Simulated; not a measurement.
Values are calculated unless marked as measured or tabulated.
All-electron atom: Ga4+ in [Ar] 3d9 (the NIST ground configuration).

Code: a radial shooting solver on a logarithmic mesh with Libxc functionals. Model: non-relativistic Kohn-Sham, exchange-only LDA, spin-unpolarised, spherical densities, point nucleus.

Energy parts (eV):
part                   energy
total              -52103.492
kinetic             52103.492
electron-nucleus  -123372.944
Hartree             21007.135
exchange            -1841.174

Orbitals (lengths in bohr, moments of r in powers of bohr; <r^-3> diverges for s and p1/2; r(90%) holds 90 % of the orbital's charge):
[
 {"orbital": "1s", "occ.": "2", "eigenvalue (eV)": "-10129.58", "<1/r>": "30.46", "<r^-3>": "-", "r(90%)": "0.0881"},
 {"orbital": "2s", "occ.": "2", "eigenvalue (eV)": "-1287.311", "<1/r>": "6.665", "<r^-3>": "-", "r(90%)": "0.343"},
 {"orbital": "2p", "occ.": "6", "eigenvalue (eV)": "-1148.282", "<1/r>": "6.641", "<r^-3>": "842.8", "r(90%)": "0.314"},
 {"orbital": "3s", "occ.": "2", "eigenvalue (eV)": "-198.3767", "<1/r>": "2.152", "<r^-3>": "-", "r(90%)": "0.985"},
 {"orbital": "3p", "occ.": "6", "eigenvalue (eV)": "-153.0877", "<1/r>": "2.034", "<r^-3>": "113.5", "r(90%)": "1.04"},
 {"orbital": "3d", "occ.": "9", "eigenvalue (eV)": "-74.5922", "<1/r>": "1.738", "<r^-3>": "12.86", "r(90%)": "1.25"},
 {"orbital": "4s", "occ.": "0", "eigenvalue (eV)": "-48.9794", "<1/r>": "0.7242", "<r^-3>": "-", "r(90%)": "2.65"},
 {"orbital": "4p", "occ.": "0", "eigenvalue (eV)": "-38.7113", "<1/r>": "0.6394", "<r^-3>": "13.30", "r(90%)": "3.01"}
]

The highest occupied level is 3d at -74.592 eV. For comparison, the ionisation energy in NIST's Atomic Spectra Database is 86.0 eV (semi-empirical). In exact Kohn-Sham theory the highest level is minus the ionisation energy, but local and semilocal functionals leave it too shallow, through self-interaction and a potential that decays too fast; potentials with the right tail come closer. Summed over all electrons, <r^2> = 10.86 bohr^2, which gives a Langevin (diamagnetic) susceptibility term of -8.6 x 10^-6 cm^3/mol. The density falls to 0.001 e/bohr^3 at r = 2.38 bohr. Virial ratio -V/T = 2.00000. The electron density at the nucleus is 2.032e+04 e/bohr^3.

Beside tabulated values, note that spin-unpolarised runs miss the spin-polarisation part of the exchange energy of open shells.

Time and hardware: the calculation behind this took 0.07 s (wall time) on one thread (processor not recorded).
